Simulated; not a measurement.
Reactions of CH$_{4}$FNSi (`F[SiH]1CN1`).

Computed with an electronic-structure code on PBE0-D4/def2-TZVP structures; ΔE is electronic, products minus reactants. CBS: MP2 limit from def2 TZ/QZ plus the TZ coupled-cluster correction, frozen cores. This one scheme is used for every species, atoms too. No spin–orbit coupling; open shells (•) take unrestricted orbitals. Spin–orbit coupling would lower the free atoms: a little for C, F, Si. Each species was taken in one conformer, which may not be the lowest.

Task: Order these by ΔE at CCSD(T)/CBS, lowest first. (Estimate.)
A. `F[SiH]1CN1` → `N=C(F)[SiH3]`
B. `F[SiH]1CN1` + H₂ → `C1N[SiH2]1` + H–F
C. `F[SiH]1CN1` + H₂S → `S[SiH]1CN1` + H–F
D. `F[SiH]1CN1` → C• + F• + 4 H• + N• + Si•
E. `F[SiH]1CN1` + CH₄ → `C[SiH]1CN1` + H–F
F. `F[SiH]1CN1` + HCl → `Cl[SiH]1CN1` + H–F

Result: F (+8.3 kcal/mol), C (+16.4 kcal/mol), B (+27.7 kcal/mol), E (+32.9 kcal/mol), A (+39.0 kcal/mol), D (+705.0 kcal/mol).

Largest T1 diagnostic: 0.014, for `N=C(F)[SiH3]`.

Wall times of runs on species here: PBE0-D4/def2-TZVP vibrational analysis (11 runs), 0.15 s to 3.2 min each. They ran on 2 threads of various Arm Neoverse and Intel Xeon processors (where recorded). Some shared hosts; development build.
